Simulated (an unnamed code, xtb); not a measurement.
One start, two levels: CH6F2Si2 (intended: SMILES C[SiH2][SiH](F)F), flat 2D drawing with 0.05 A of noise.

```xyz
11

C     -0.0306     1.4214    -1.3138
Si     0.0470     0.1131    -0.1323
Si     0.1465    -1.2839     1.1999
F     -1.6282    -1.0069     1.7212
F      0.1667    -2.6512     2.4703
H      0.9105     1.2935    -1.6662
H     -1.0994     1.5035    -1.0292
H     -0.1317     2.1474    -2.0329
H      1.4222    -0.2955    -0.3731
H     -1.3439     0.3034     0.3563
H      1.5408    -1.5449     0.7998
```
Charge 0, spin multiplicity 1.

With GFN2-xTB in xtb the first stationary point (very flat minimum (lowest mode 13 cm⁻¹; its symmetry is not resolved)) lies 265.4 kcal/mol below the start; the intended bonds are there; point group C1.

**Question.** What does PBE0/def2-TZVP, restricted (unnamed code) give from the same start?

**Answer.** The same connectivity: the first stationary point (minimum) lies 296.1 kcal/mol below the start; the intended bonds are there; point group C1.
Bonds (Å): C1–Si2 1.876, C1–H6 1.092, C1–H7 1.092, C1–H8 1.092, Si2–Si3 2.345, Si2–H9 1.490, Si2–H10 1.489, Si3–F4 1.595, Si3–F5 1.597, Si3–H11 1.484; angles (°): Si2–C1–H6 111.1, Si2–C1–H7 110.4, Si2–C1–H8 110.8, H6–C1–H7 108.1, H6–C1–H8 108.2, H7–C1–H8 108.2, C1–Si2–Si3 111.1, C1–Si2–H9 110.8, C1–Si2–H10 111.1, Si3–Si2–H9 107.4, Si3–Si2–H10 108.1, H9–Si2–H10 108.2, Si2–Si3–F4 110.2, Si2–Si3–F5 109.6 (the first ones only). PBE0: Another start of this set ends 0.26 kcal/mol lower at this level (same bonds; that end against this one: another conformation, C–Si–Si–F torsions 58° against 58/175°; Cs). Bonds are judged by distance (1.2 times the sum of covalent radii, 1.32 for bridging hydrogen, 1.5 where pieces are held stiffly; atoms across a flat four-ring of two O, N, S or halogen bridges, and doubly bridged s-block atoms, are not joined).
